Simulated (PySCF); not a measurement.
**³³S chemical shifts**

- coordinates at the GFN2-xTB level
- GIAO PBE0/pcSseg-1 shieldings
- run in PySCF
- relativity neglected, one computed conformer, no solvent model, equivalent nuclei averaged

Shieldings were converted by a linear fit to measured shifts: ³³S (scatter 33.3 ppm rms vs sulfate, solution or neat liquid). A few per cent of atoms miss by over 2 rms, more outside the fitted compound classes.

Task: Give the ³³S shifts of `c1ccc(-c2nncs2)cc1`, `C[S@@](=O)CCC#N`, `CC(C)C[P@@H](C)=S`.

Result: 
| compound | environment | δ (ppm) |
| --- | --- | --- |
| c1ccc(-c2nncs2)cc1 | aromatic ring sulfur | -64 |
| C[S@@](=O)CCC#N | sulfoxide sulfur | -42 |
| CC(C)C[P@@H](C)=S | sulfur bonded to P | -586 |

Task: Order these by ³³S shift, lowest first.
A. O=C(Cl)c1ccc([SiH3])s1
B. c1ccc(-c2cnns2)cc1
C. C=C[C@@H]1CS[C@@H]1OC
D. F[C@@H](Cl)[C@H]1CCC(=S)C1
E. C=Cc1csc(C(=O)Cl)c1
F. CCCP(C)(C)=S

Result: F (-541 ppm, sulfur bonded to P), C (-286 ppm, sulfide sulfur), E (-81 ppm, aromatic ring sulfur), A (-36 ppm, aromatic ring sulfur), B (172 ppm, aromatic ring sulfur), D (566 ppm, thione sulfur).

Cost: 9 timed runs behind this (PBE0/pcSseg-1 NMR shielding; inputs of 14 to 20 atoms) needed 24 s to 2 min of wall time each (median 51 s), on one thread of various Arm Neoverse processors (where recorded). Some hosts were shared with other jobs, which can slow a run.
